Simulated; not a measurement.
`O[SiH](O)/C=C\[SiH2]F` + `CN[SiH](O)O` → `CN([SiH2]F)[SiH](O)O` + `C=C[SiH](O)O`  (ligand exchange at the Si–C bond)

Program: an electronic-structure code. Geometries: PBE0-D4/def2-TZVP. ΔE: electronic, gas phase. CCSD(T)/CBS adds triple-zeta CCSD(T) − MP2 to the extrapolated MP2 energy (def2 sets, frozen cores). DFT in def2-TZVPP. B3LYP here is the variant with VWN-RPA as its local correlation; programs differ in this. One conformer a species, not always the lowest.

(1) Is it downhill or uphill in electronic energy at CCSD(T)/CBS, and by how much? (An estimate is asked.)

(2) What do these levels give: PBE0-D4, r2SCAN, B3LYP, HF/def2-TZVPP, MP2/def2-QZVPP, MP2/CBS(def2)? (An estimate is asked.)

Largest T1 diagnostic among the species: 0.012.

## Answers

(1) The program gave: Downhill: ΔE = -16.8 kcal/mol.

(2) The calculation gave: PBE0-D4 -15.2, r2SCAN -16.1, B3LYP -15.8, HF/def2-TZVPP -18.0, MP2/def2-QZVPP -17.5, MP2/CBS(def2) -17.2 kcal/mol.

Wall time of a run on species here: PBE0-D4/def2-TZVP vibrational analysis, 2.1 min. It ran on 4 threads of Arm Neoverse V2. Shared host; development build.
